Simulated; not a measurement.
Geometry (Å), basis STO-3G:
```xyz
2

K      0.00000     0.00000    -2.27611
I      0.00000     0.00000     0.81596
```

Output of a run of the program:

```
WARN dft: RAYON_NUM_THREADS=1 ignored (pool sized by the plan → 1); use --threads N
Functional definition: PBE0
integrals: 0.01 GiB planned
444 factors; integrals over basis functions are off by at most 5.5e-5 eV
mean field: 0.13 GiB planned
mean field evaluation 1: about -202622.1887 eV, gradient 8.2e0 eV
mean field evaluation 2: about -202622.2995 eV, gradient 8.8e0 eV
mean field evaluation 4: about -202622.9312 eV, gradient 4.7e-2 eV
mean field evaluation 8: about -202622.9347 eV, gradient 1.1e-4 eV
mean field -202622.93470898 eV, -7446.2555077969 hartree, gradient 9.7e-6 eV, S^2 0.000000; 0 other end points of the search recorded, 0 dependent functions left out
reference -202622.93472685 eV, -7446.2555084537 hartree; 36, 36 occupied and 4, 4 virtual orbitals, 444 factors
Total energy: -202622.93472685 eV, -7446.2555084537 hartree
```

Write an input that produces this run.

Several could match; the one computed here: 
Input:
```yaml
crystal:
  periodic: [false, false, false]
  atoms:
    - {symbol: K, position_ang: [-0.00000000, -0.00000000, -2.27610594]}
    - {symbol: I, position_ang: [0.00000000, 0.00000000, 0.81596251]}
basis:
  gaussian:
    orbitals: STO-3G
hamiltonian:
  xc: {name: PBE0}
```
